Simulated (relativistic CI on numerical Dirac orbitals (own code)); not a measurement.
One change at a time: Md⁷²⁺

Base calculation: Dirac-Coulomb-Breit CI, KLI orbitals optimised for each configuration, QED by a radiative potential, unscaled Slater integrals.

Configurations in the expansion (outside the closed core [Ar]): 3d10.4s, 3d10.4p, 3d10.4d, 3d10.4f, 3d10.5s, 3d10.5p, 3d10.5d, 3d10.5f, 3d10.5g, 3d9.4p2, 3d9.4s2, 3d8.4s.4p2, 3d10.6s, 3d9.4p.4d, 3d10.6p, 3d9.4s.4p. Levels of other configurations are missing.

Variants: (1) valence Slater integrals scaled by 0.9; (2) configuration mixing switched off; (3) one mean potential for all configurations. Shifts of the energy above 3d10.4s 2S_1/2, in eV, for the lowest level and the first level of each name with at least 55 % of one term (blank where a level changes its place among those of its configuration and J or its character, or is not in the variant):

```
            Level     Base   Δ(1)   Δ(2)   Δ(3)
   3d10.4s 2S_1/2     0.00   0.00   0.00   0.00
  3d10.4p 2P°_1/2   174.32  -0.01  +0.23  +0.06
  3d10.4p 2P°_3/2   714.06  -0.01  +0.04  +0.06
   3d10.4d 2D_3/2   958.58  -0.01  -0.09  -0.08
   3d10.4d 2D_5/2  1064.24  -0.01  -0.12  -0.08
  3d10.4f 2F°_5/2  1316.49   0.00  -0.09  -0.43
  3d10.4f 2F°_7/2  1349.40   0.00  -0.11  -0.43
   3d10.5s 2S_1/2  2399.08  -0.01  -0.19  -0.53
  3d10.5p 2P°_1/2  2484.51  +0.02  -0.11  -0.48
  3d10.5p 2P°_3/2  2742.23  +0.01  -0.08  -0.50
   3d10.5d 2D_3/2  2860.76  -0.01  -0.19  -0.53
   3d10.5d 2D_5/2  2912.89  -0.01  -0.16  -0.54
  3d10.5f 2F°_5/2  3026.29  -0.01  -0.17  -0.70
  3d10.5f 2F°_7/2  3044.51  -0.01  -0.15  -0.70
   3d10.5g 2G_7/2  3107.31  -0.01  -0.14  -0.91
   3d10.5g 2G_9/2  3115.62  -0.01  -0.14  -0.90
   3d9.4s2 2D_5/2  3260.19  +0.37  +1.79  -1.08
   3d9.4s2 2D_3/2  3552.33  +0.33  +1.78  -0.56
   3d10.6s 2S_1/2  3605.40  -0.01  -0.18  -0.64
  3d10.6p 2P°_1/2  3653.01  +0.02  -0.07  -0.58
3d9.4s.4p 4F°_3/2  3704.98  +1.34  +0.14  -0.69
  3d10.6p 2P°_3/2  3795.99  +0.01  -0.09  -0.63
```

At this charge energies of transitions that change n are usually good to better than 1 %, and those within a shell (Δn = 0) to a few per cent.

Ionisation energy from the two ground configurations alone: base 6032.42 eV. The NIST ASD value (theoretical) is 6030 eV.

LS names give the leading component of a level, which can be under half, so a name can repeat, a term be missing and a line seem to break the LS rules.

Time and hardware: 4 timed runs behind this needed 0.53 to 1.5 s of wall time each, on one thread (processor not recorded).
